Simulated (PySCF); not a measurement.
**Spinor energies of Po⁸⁰⁺ (polonium, charge +80)**

Start: [He] 2s2. Calculated with PySCF 2.14 in an uncontracted even-tempered set (16 s from 74 bohr⁻², ratio 2.4; 13 p from 97 bohr⁻², ratio 2.4; 5 d from 300 bohr⁻², ratio 2.6; 4 f from 450 bohr⁻², ratio 2.6): generalised Hartree-Fock with the X2C-1e Hamiltonian and a Gaussian nucleus; one run each with spin-orbit coupling (SO) switched off, then screened by Boettger's factors.

| spinor shell | electrons | ε, spin-free (eV) | ε, screened SO (eV) | weight of nominal j (screened SO) | rms radius, screened SO (bohr) |
| --- | --- | --- | --- | --- | --- |
| 1s1/2 | 2 | -104270.3 | -104270.3 | 1.000 | 0.0174 |
| 2s1/2 | 2 | -26031.5 | -26031.5 | 1.000 | 0.0678 |

```tsv
quantity	spin-free	screened SO
E (hartree)	-9738.67783	-9738.67783
M_J	0	0
⟨J²⟩	0.000	0.000
⟨L²⟩	0.000	0.000
⟨S²⟩	0.000	0.000
```

Breit and QED terms are absent; they matter most for the inner s and p1/2 levels.

Densities and radii are taken from the X2C orbitals without a picture-change correction, which distorts them close to the nucleus.

Without spin-orbit coupling the j labels of p, d and f shells carry no meaning; the spin-free column gives the mean over the occupied spinors of each nl shell.
